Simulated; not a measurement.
Input (wB97X-V/def2-TZVP):

Input:
```yaml
crystal:
  periodic: [false, false, false]
  atoms:
    - {symbol: Si, position_ang: [0.79334715, -0.20873346, 0.74708962]}
    - {symbol: H, position_ang: [1.83118120, -0.48928727, -0.33631969]}
    - {symbol: Cl, position_ang: [-0.76106126, 0.20067975, -0.59546677]}
basis:
  gaussian:
    orbitals: def2-TZVP
hamiltonian:
  xc: {name: wB97X-V}
relax: {f_tol: 0.003, max_steps: 100}
```

Output:

```
Functional definition: wB97X-V
integrals: 0.03 GiB planned
559 factors; their error is unknown
integrals: 0.06 GiB planned
131 factors; integrals over basis functions are off by at most 1.6e-5 eV
mean field: 0.26 GiB planned
mean field evaluation 1: about -20412.9826 eV, gradient 1.2e1 eV
mean field evaluation 2: about -20413.3116 eV, gradient 9.2e0 eV
mean field evaluation 4: about -20413.4887 eV, gradient 3.0e-1 eV
mean field evaluation 8: about -20413.5369 eV, gradient 8.1e-3 eV
mean field -20413.53694741 eV, -750.1836460249 hartree, gradient 3.4e-5 eV, S^2 0.000000; 0 other end points of the search recorded, 0 dependent functions left out
the calculation of the forces begins
reference -20413.53694600 eV, -750.1836459733 hartree; 16, 16 occupied and 64, 64 virtual orbitals, 559 factors
relax step   1: F+E_penalty+E_count = -20413.53694741 eV  Δ(F+E_penalty+E_count) = +0.000e0 eV  max|allowed force component| = 2.396e-1 eV/Å  Δτ_max = 0.0000 Å  (28 SCF iters, accepted)
these checks for a lower state are left out or cut short: starts, cluster_reference, orbital_swaps, neighbouring_geometries, increment
integrals: 0.03 GiB planned
559 factors; their error is unknown
integrals: 0.06 GiB planned
131 factors; integrals over basis functions are off by at most 1.6e-5 eV
mean field: 0.26 GiB planned
mean field evaluation 16: about -20413.4916 eV, gradient 6.4e-1 eV
mean field -20413.53997993 eV, -750.1837574679 hartree, gradient 9.5e-6 eV, S^2 0.000000; 0 other end points of the search recorded, 0 dependent functions left out
the calculation of the forces begins
reference -20413.53997852 eV, -750.1837574164 hartree; 16, 16 occupied and 64, 64 virtual orbitals, 559 factors
relax step   2: F+E_penalty+E_count = -20413.53997993 eV  Δ(F+E_penalty+E_count) = -3.033e-3 eV  max|allowed force component| = 7.633e-2 eV/Å  Δτ_max = 0.0138 Å  (32 SCF iters, accepted)
these checks for a lower state are left out or cut short: starts, cluster_reference, orbital_swaps, neighbouring_geometries, increment
integrals: 0.03 GiB planned
559 factors; their error is unknown
integrals: 0.06 GiB planned
131 factors; integrals over basis functions are off by at most 1.6e-5 eV
mean field: 0.26 GiB planned
mean field -20413.54018366 eV, -750.1837649549 hartree, gradient 9.6e-6 eV, S^2 0.000000; 0 other end points of the search recorded, 0 dependent functions left out
the calculation of the forces begins
reference -20413.54018226 eV, -750.1837649034 hartree; 16, 16 occupied and 64, 64 virtual orbitals, 559 factors
relax step   3: F+E_penalty+E_count = -20413.54018366 eV  Δ(F+E_penalty+E_count) = -2.037e-4 eV  max|allowed force component| = 2.968e-2 eV/Å  Δτ_max = 0.0064 Å  (33 SCF iters, accepted)
these checks for a lower state are left out or cut short: starts, cluster_reference, orbital_swaps, neighbouring_geometries, increment
integrals: 0.03 GiB planned
559 factors; their error is unknown
integrals: 0.06 GiB planned
131 factors; integrals over basis functions are off by at most 1.6e-5 eV
mean field: 0.26 GiB planned
mean field evaluation 32: about -20413.4928 eV, gradient 1.2e-1 eV
mean field -20413.54023258 eV, -750.1837667526 hartree, gradient 2.2e-5 eV, S^2 0.000000; 0 other end points of the search recorded, 0 dependent functions left out
the calculation of the forces begins
reference -20413.54023117 eV, -750.1837667011 hartree; 16, 16 occupied and 64, 64 virtual orbitals, 559 factors
relax step   4: F+E_penalty+E_count = -20413.54023258 eV  Δ(F+E_penalty+E_count) = -4.892e-5 eV  max|allowed force component| = 2.534e-4 eV/Å  Δτ_max = 0.0024 Å  (25 SCF iters, accepted)
integrals: 0.03 GiB planned
559 factors; their error is unknown
integrals: 0.06 GiB planned
131 factors; integrals over basis functions are off by at most 1.6e-5 eV
mean field: 0.26 GiB planned
mean field -20413.54023258 eV, -750.1837667526 hartree, gradient 2.2e-5 eV, S^2 0.000000; 1 other end points of the search recorded, 0 dependent functions left out
the calculation of the forces begins
reference -20413.54023117 eV, -750.1837667011 hartree; 16, 16 occupied and 64, 64 virtual orbitals, 559 factors
Total energy: -20413.54023117 eV, -750.1837667011 hartree
Atom 0 at     0.788214    -0.207384     0.741939 Å, force    -0.000209     0.000056     0.000128 eV/Å
Atom 1 at     1.825164    -0.487684    -0.336558 Å, force     0.000253    -0.000068    -0.000160 eV/Å
Atom 2 at    -0.749910     0.197727    -0.590078 Å, force    -0.000044     0.000012     0.000032 eV/Å
Dipole moment:     0.193099    -0.051154     0.085998 e Å
```
